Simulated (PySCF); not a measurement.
Ga(H)(Me)2(OH2) (C₂H₉GaO), SMILES O.[CH3][GaH][CH3] (of its parts, which are bonded in the computed structure), neutral, multiplicity 1.

Geometry: B3LYP-D3(BJ)/def2-SVP. The structure was generated by enumeration; whether it is a known compound was not checked.

The numbers are results of B3LYP-D3(BJ)/def2-SVP in PySCF, not measurements.

Frequencies are harmonic and unscaled.

```json
[
 {"mode": "1", "ν (cm⁻¹)": "73", "IR (km/mol)": "4.3", "Raman (Å⁴/amu)": "0.2", "depolarisation": "0.72", "moving atoms (share of kinetic energy)": "H 98 %"},
 {"mode": "2", "ν (cm⁻¹)": "82", "IR (km/mol)": "40.3", "Raman (Å⁴/amu)": "1.3", "depolarisation": "0.75", "moving atoms (share of kinetic energy)": "H 96 %"},
 {"mode": "3", "ν (cm⁻¹)": "91", "IR (km/mol)": "6.2", "Raman (Å⁴/amu)": "0.2", "depolarisation": "0.72", "moving atoms (share of kinetic energy)": "H 94 %"},
 {"mode": "4", "ν (cm⁻¹)": "123", "IR (km/mol)": "6.2", "Raman (Å⁴/amu)": "1.2", "depolarisation": "0.75", "moving atoms (share of kinetic energy)": "O 36 %, C 29 %, H 27 %, Ga 9 %"},
 {"mode": "5", "ν (cm⁻¹)": "132", "IR (km/mol)": "1.7", "Raman (Å⁴/amu)": "1.0", "depolarisation": "0.75", "moving atoms (share of kinetic energy)": "C 36 %, H 32 %, O 16 %, Ga 15 %"},
 {"mode": "6", "ν (cm⁻¹)": "148", "IR (km/mol)": "3.0", "Raman (Å⁴/amu)": "1.5", "depolarisation": "0.74", "moving atoms (share of kinetic energy)": "C 43 %, H 36 %, Ga 21 %"},
 {"mode": "7", "ν (cm⁻¹)": "252", "IR (km/mol)": "26.5", "Raman (Å⁴/amu)": "0.2", "depolarisation": "0.08", "moving atoms (share of kinetic energy)": "O 74 %, Ga 19 %"},
 {"mode": "8", "ν (cm⁻¹)": "402", "IR (km/mol)": "225.2", "Raman (Å⁴/amu)": "1.2", "depolarisation": "0.75", "moving atoms (share of kinetic energy)": "H 95 %"},
 {"mode": "9", "ν (cm⁻¹)": "446", "IR (km/mol)": "73.7", "Raman (Å⁴/amu)": "1.6", "depolarisation": "0.73", "moving atoms (share of kinetic energy)": "H 88 %, O 10 %"},
 {"mode": "10", "ν (cm⁻¹)": "527", "IR (km/mol)": "13.6", "Raman (Å⁴/amu)": "21.8", "depolarisation": "0.12", "moving atoms (share of kinetic energy)": "C 68 %, H 23 %, Ga 9 %"},
 {"mode": "11", "ν (cm⁻¹)": "540", "IR (km/mol)": "80.5", "Raman (Å⁴/amu)": "2.6", "depolarisation": "0.41", "moving atoms (share of kinetic energy)": "H 86 %, C 8 %"},
 {"mode": "12", "ν (cm⁻¹)": "566", "IR (km/mol)": "15.7", "Raman (Å⁴/amu)": "8.3", "depolarisation": "0.68", "moving atoms (share of kinetic energy)": "C 52 %, H 31 %, Ga 17 %"},
 {"mode": "13", "ν (cm⁻¹)": "620", "IR (km/mol)": "23.6", "Raman (Å⁴/amu)": "8.7", "depolarisation": "0.66", "moving atoms (share of kinetic energy)": "H 89 %"},
 {"mode": "14", "ν (cm⁻¹)": "661", "IR (km/mol)": "29.7", "Raman (Å⁴/amu)": "1.4", "depolarisation": "0.75", "moving atoms (share of kinetic energy)": "H 81 %, C 15 %"},
 {"mode": "15", "ν (cm⁻¹)": "742", "IR (km/mol)": "98.7", "Raman (Å⁴/amu)": "2.1", "depolarisation": "0.71", "moving atoms (share of kinetic energy)": "H 78 %, C 18 %"},
 {"mode": "16", "ν (cm⁻¹)": "758", "IR (km/mol)": "98.0", "Raman (Å⁴/amu)": "5.0", "depolarisation": "0.75", "moving atoms (share of kinetic energy)": "H 81 %, C 17 %"},
 {"mode": "17", "ν (cm⁻¹)": "765", "IR (km/mol)": "84.4", "Raman (Å⁴/amu)": "4.0", "depolarisation": "0.75", "moving atoms (share of kinetic energy)": "H 80 %, C 18 %"},
 {"mode": "18", "ν (cm⁻¹)": "1216", "IR (km/mol)": "12.3", "Raman (Å⁴/amu)": "0.2", "depolarisation": "0.38", "moving atoms (share of kinetic energy)": "H 80 %, C 20 %"},
 {"mode": "19", "ν (cm⁻¹)": "1219", "IR (km/mol)": "3.0", "Raman (Å⁴/amu)": "3.0", "depolarisation": "0.05", "moving atoms (share of kinetic energy)": "H 81 %, C 19 %"},
 {"mode": "20", "ν (cm⁻¹)": "1432", "IR (km/mol)": "0.9", "Raman (Å⁴/amu)": "19.6", "depolarisation": "0.75", "moving atoms (share of kinetic energy)": "H 95 %"},
 {"mode": "21", "ν (cm⁻¹)": "1434", "IR (km/mol)": "0.1", "Raman (Å⁴/amu)": "5.3", "depolarisation": "0.74", "moving atoms (share of kinetic energy)": "H 95 %"},
 {"mode": "22", "ν (cm⁻¹)": "1440", "IR (km/mol)": "1.9", "Raman (Å⁴/amu)": "17.3", "depolarisation": "0.75", "moving atoms (share of kinetic energy)": "H 95 %"},
 {"mode": "23", "ν (cm⁻¹)": "1442", "IR (km/mol)": "1.1", "Raman (Å⁴/amu)": "5.5", "depolarisation": "0.72", "moving atoms (share of kinetic energy)": "H 96 %"},
 {"mode": "24", "ν (cm⁻¹)": "1608", "IR (km/mol)": "64.8", "Raman (Å⁴/amu)": "4.6", "depolarisation": "0.68", "moving atoms (share of kinetic energy)": "H 93 %"},
 {"mode": "25", "ν (cm⁻¹)": "1853", "IR (km/mol)": "298.9", "Raman (Å⁴/amu)": "146.8", "depolarisation": "0.15", "moving atoms (share of kinetic energy)": "H 99 %"},
 {"mode": "26", "ν (cm⁻¹)": "3010", "IR (km/mol)": "16.4", "Raman (Å⁴/amu)": "127.4", "depolarisation": "0.00", "moving atoms (share of kinetic energy)": "H 97 %"},
 {"mode": "27", "ν (cm⁻¹)": "3020", "IR (km/mol)": "12.1", "Raman (Å⁴/amu)": "153.5", "depolarisation": "0.00", "moving atoms (share of kinetic energy)": "H 97 %"},
 {"mode": "28", "ν (cm⁻¹)": "3096", "IR (km/mol)": "14.0", "Raman (Å⁴/amu)": "92.1", "depolarisation": "0.74", "moving atoms (share of kinetic energy)": "H 91 %, C 9 %"},
 {"mode": "29", "ν (cm⁻¹)": "3098", "IR (km/mol)": "23.3", "Raman (Å⁴/amu)": "92.5", "depolarisation": "0.75", "moving atoms (share of kinetic energy)": "H 91 %, C 9 %"},
 {"mode": "30", "ν (cm⁻¹)": "3104", "IR (km/mol)": "18.9", "Raman (Å⁴/amu)": "98.9", "depolarisation": "0.74", "moving atoms (share of kinetic energy)": "H 91 %, C 9 %"},
 {"mode": "31", "ν (cm⁻¹)": "3118", "IR (km/mol)": "17.4", "Raman (Å⁴/amu)": "97.4", "depolarisation": "0.74", "moving atoms (share of kinetic energy)": "H 91 %, C 9 %"},
 {"mode": "32", "ν (cm⁻¹)": "3778", "IR (km/mol)": "54.8", "Raman (Å⁴/amu)": "68.2", "depolarisation": "0.09", "moving atoms (share of kinetic energy)": "H 96 %"},
 {"mode": "33", "ν (cm⁻¹)": "3872", "IR (km/mol)": "105.6", "Raman (Å⁴/amu)": "30.4", "depolarisation": "0.74", "moving atoms (share of kinetic energy)": "H 93 %"}
]
```
